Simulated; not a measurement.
V3+, configuration [Ne] 3s2 3p4 3d2 4p2 (not the ground configuration).

All-electron calculation, non-relativistic Kohn-Sham, SCAN, spin-polarised, spherical densities, point nucleus; open shells are filled with parallel spins first; meta-GGA in the generalised Kohn-Sham scheme. Program: a radial shooting solver on a logarithmic mesh with Libxc functionals.

Energy parts (hartree):
part                       energy
total                  -937.72702
kinetic                 937.03150
electron-nucleus      -2184.33925
Hartree                 353.02566
exchange-correlation    -43.44493

Orbitals (lengths in bohr, moments of r in powers of bohr; <r^-3> diverges for s and p1/2; r(max) is where P^2 peaks):
1s up: occ. 1; eigenvalue (hartree) -198.8075; r(max) 0.04411; <r^2> 0.006037; <r> 0.06707
1s down: occ. 1; eigenvalue (hartree) -198.7561; r(max) 0.04411; <r^2> 0.006034; <r> 0.06706
2s up: occ. 1; eigenvalue (hartree) -24.40343; r(max) 0.2574; <r^2> 0.1136; <r> 0.3101
2s down: occ. 1; eigenvalue (hartree) -24.32016; r(max) 0.2575; <r^2> 0.1130; <r> 0.3094
2p up: occ. 3; eigenvalue (hartree) -20.90374; r(max) 0.2089; <r^2> 0.09283; <r^-3> 303.5; <r> 0.2746
2p down: occ. 3; eigenvalue (hartree) -20.80791; r(max) 0.2090; <r^2> 0.09231; <r^-3> 303.9; <r> 0.2740
3s up: occ. 1; eigenvalue (hartree) -4.67246; r(max) 0.8076; <r^2> 0.9473; <r> 0.9100
3s down: occ. 1; eigenvalue (hartree) -4.34583; r(max) 0.8126; <r^2> 0.9763; <r> 0.9235
3p up: occ. 3; eigenvalue (hartree) -3.66296; r(max) 0.8195; <r^2> 1.037; <r^-3> 41.17; <r> 0.9449
3p down: occ. 1; eigenvalue (hartree) -3.34250; r(max) 0.8256; <r^2> 1.071; <r^-3> 39.56; <r> 0.9598
3d up: occ. 2; eigenvalue (hartree) -2.07103; r(max) 0.7918; <r^2> 1.263; <r^-3> 4.103; <r> 1.022
4p up: occ. 2; eigenvalue (hartree) -1.04581; r(max) 2.331; <r^2> 7.251; <r^-3> 6.464; <r> 2.540

The highest occupied level is 4p up at -28.458 eV. The density falls to 0.001 e/bohr^3 at r = 3.99 bohr.

Run on one thread of a shared host, so times are rough (Arm Neoverse V2): 0.14 s of CPU time, 0.14 s wall, 16 iterations on 2476 mesh points.

Empty levels of this run are not shown, since the potential may be unsettled where no density lies.
